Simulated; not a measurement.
Ra10+, configuration [Xe] 4f14 5d10 (the NIST ground configuration).

Calculated with a radial shooting solver on a logarithmic mesh with Libxc functionals: Dirac Kohn-Sham, exchange-only PBE, spin-unpolarised, spherical densities, finite nucleus; Fermi nuclear charge, rms radius 5.7211 fm.

Energy parts (eV):
part                   energy
total              -680540.84
kinetic             814486.51
electron-nucleus  -1729459.71
Hartree             246190.80
exchange            -11758.44

Orbitals (lengths in bohr, moments of r in powers of bohr; <r^-3> diverges for s and p1/2):
1s1/2: occ. 2; eigenvalue (eV) -104037.6; <r> 0.01457; <r^4> 2.478e-07; <r^2> 0.0002965
2s1/2: occ. 2; eigenvalue (eV) -19211.07; <r> 0.06046; <r^4> 0.00003437; <r^2> 0.004399
2p1/2: occ. 2; eigenvalue (eV) -18516.67; <r> 0.04921; <r^4> 0.00001987; <r^2> 0.003056
2p3/2: occ. 4; eigenvalue (eV) -15441.32; <r> 0.05889; <r^-3> 30090; <r^4> 0.00003508; <r^2> 0.004226
3s1/2: occ. 2; eigenvalue (eV) -4864.229; <r> 0.1572; <r^4> 0.001227; <r^2> 0.02844
3p1/2: occ. 2; eigenvalue (eV) -4545.823; <r> 0.1480; <r^4> 0.001048; <r^2> 0.02565
3p3/2: occ. 4; eigenvalue (eV) -3845.773; <r> 0.1655; <r^-3> 7320; <r^4> 0.001588; <r^2> 0.03184
3d3/2: occ. 4; eigenvalue (eV) -3328.019; <r> 0.1431; <r^-3> 1296; <r^4> 0.001018; <r^2> 0.02404
3d5/2: occ. 6; eigenvalue (eV) -3182.802; <r> 0.1484; <r^-3> 1022; <r^4> 0.001149; <r^2> 0.02570
4s1/2: occ. 2; eigenvalue (eV) -1292.442; <r> 0.3437; <r^4> 0.02559; <r^2> 0.1335
4p1/2: occ. 2; eigenvalue (eV) -1150.422; <r> 0.3428; <r^4> 0.02637; <r^2> 0.1339
4p3/2: occ. 4; eigenvalue (eV) -972.0536; <r> 0.3784; <r^-3> 1881; <r^4> 0.03873; <r^2> 0.1627
4d3/2: occ. 4; eigenvalue (eV) -742.0556; <r> 0.3776; <r^-3> 308.8; <r^4> 0.04200; <r^2> 0.1644
4d5/2: occ. 6; eigenvalue (eV) -708.8917; <r> 0.3885; <r^-3> 237.4; <r^4> 0.04685; <r^2> 0.1739
4f5/2: occ. 6; eigenvalue (eV) -407.8105; <r> 0.3843; <r^-3> 56.47; <r^4> 0.05548; <r^2> 0.1741
4f7/2: occ. 8; eigenvalue (eV) -399.5504; <r> 0.3899; <r^-3> 53.14; <r^4> 0.05858; <r^2> 0.1790
5s1/2: occ. 2; eigenvalue (eV) -370.8086; <r> 0.7291; <r^4> 0.4958; <r^2> 0.5941
5p1/2: occ. 2; eigenvalue (eV) -317.5982; <r> 0.7627; <r^4> 0.6086; <r^2> 0.6528
5p3/2: occ. 4; eigenvalue (eV) -277.7332; <r> 0.8398; <r^-3> 419.7; <r^4> 0.8896; <r^2> 0.7903
5d3/2: occ. 4; eigenvalue (eV) -199.1969; <r> 0.9479; <r^-3> 56.20; <r^4> 1.529; <r^2> 1.016
5d5/2: occ. 6; eigenvalue (eV) -193.2437; <r> 0.9736; <r^-3> 42.94; <r^4> 1.697; <r^2> 1.071

The highest occupied level is 5d5/2 at -193.24 eV. The density falls to 0.001 e/bohr^3 at r = 2.30 bohr.

Run time: the run behind this took 0.14 s (wall time) on one thread (processor not recorded).
